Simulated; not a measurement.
Species: the thorium ion Th2+. Configuration: [Rn] 5f1 6d1 (the NIST ground configuration). All-electron calculation, scalar-relativistic Kohn-Sham, PBE, spin-unpolarised, spherical densities, finite nucleus; Fermi nuclear charge, rms radius 5.7848 fm. Program: a radial shooting solver on a logarithmic mesh with Libxc functionals.

Unscreened Slater integrals over Kohn-Sham orbitals (hartree).

integral,value
"F0(5f,5f)",0.55582
"F2(5f,5f)",0.26829
"F4(5f,5f)",0.17174
"F6(5f,5f)",0.12478
"F0(5f,6d)",0.37482
"F2(5f,6d)",0.14228
"F4(5f,6d)",0.081265
"G1(5f,6d)",0.10773
"G3(5f,6d)",0.075829
"G5(5f,6d)",0.055818
"F0(5f,6p)",0.50227
"F2(5f,6p)",0.23927
"G2(5f,6p)",0.18490
"G4(5f,6p)",0.13188
"F0(5f,6s)",0.56451
"G3(5f,6s)",0.19475
"F0(6d,6d)",0.31464
"F2(6d,6d)",0.16809
"F4(6d,6d)",0.11232
"F0(6d,6p)",0.36689
"F2(6d,6p)",0.17272
"G1(6d,6p)",0.18364
"G3(6d,6p)",0.11569
"F0(6d,6s)",0.38205
"G2(6d,6s)",0.088605
"F0(6p,6p)",0.47440
"F2(6p,6p)",0.26002
"F0(6p,6s)",0.51687
"G1(6p,6s)",0.32409
"F0(6s,6s)",0.57947

Derived for the open shells (J is the average intra-shell exchange parameter used in DFT+U). 5f: F4/F2 = 0.640, F6/F2 = 0.465, J = (286 F2 + 195 F4 + 250 F6)/6435 = 0.02198 hartree. 6d: Racah B = F2/49 - 5 F4/441 = 0.002157 hartree, C = 35 F4/441 = 0.008914 hartree, C/B = 4.13, F4/F2 = 0.668, J = (F2 + F4)/14 = 0.02003 hartree.

Cost: the calculation behind this took 0.18 s (wall time) on one thread (processor not recorded).
